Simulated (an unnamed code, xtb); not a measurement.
One start relaxed at several levels (xtb for GFN2-xTB, else the unnamed code in def2-TZVP; the unnamed code runs restricted): C2H8F2Si2 (intended: SMILES FC[SiH]([SiH3])CF), force-field geometry of the drawing.

```xyz
14

F     -2.4795    -0.1754     1.0501
C     -1.1436    -0.2843     1.3849
Si    -0.1310    -0.5378    -0.1631
Si    -0.3799     1.2226    -1.5144
C      1.6705    -0.7242     0.2905
F      2.1037     0.4127     0.9451
H     -0.8131     0.6435     1.8953
H     -1.0024    -1.1503     2.0637
H     -0.5882    -1.7526    -0.8533
H      0.4201     1.0198    -2.7312
H     -1.7988     1.3658    -1.8720
H      0.0782     2.4346    -0.8196
H      1.7941    -1.6033     0.9556
H      2.2697    -0.8711    -0.6315
```
Charge 0, spin multiplicity 1.

Bonds are judged by distance (1.2 times the sum of covalent radii, 1.32 for bridging hydrogen, 1.5 where pieces are held stiffly; atoms across a flat four-ring of two O, N, S or halogen bridges, and doubly bridged s-block atoms, are not joined).

```csv
level,first stationary point,lowering from it (kcal/mol),final structure,point group,C–F bonds (Å),C–Si bonds (Å),Si–Si bonds (Å),lowest mode (cm⁻¹),"rough cost (core-s, shared machine)"
GFN2-xTB,very flat minimum (lowest mode 19 cm⁻¹; its symmetry is not resolved),0.0,same bonds,C1,1.384,1.927 to 1.928,2.323,19,-
PBE,minimum,0.0,same bonds,C1,1.412 to 1.413,1.914 to 1.915,2.352,47,600
PBE0,minimum,0.0,same bonds,C1,1.392 to 1.393,1.902 to 1.903,2.344,49,1000
```

PBE: Another start of this set ends 0.74 kcal/mol lower at this level (same bonds; that end against this one: another conformation, F–C–Si–Si torsions 54/179° against 50/57°; C1).
PBE0: Another start of this set ends 0.64 kcal/mol lower at this level (same bonds; that end against this one: another conformation, F–C–Si–Si torsions 54/179° against 50/57°; C1).
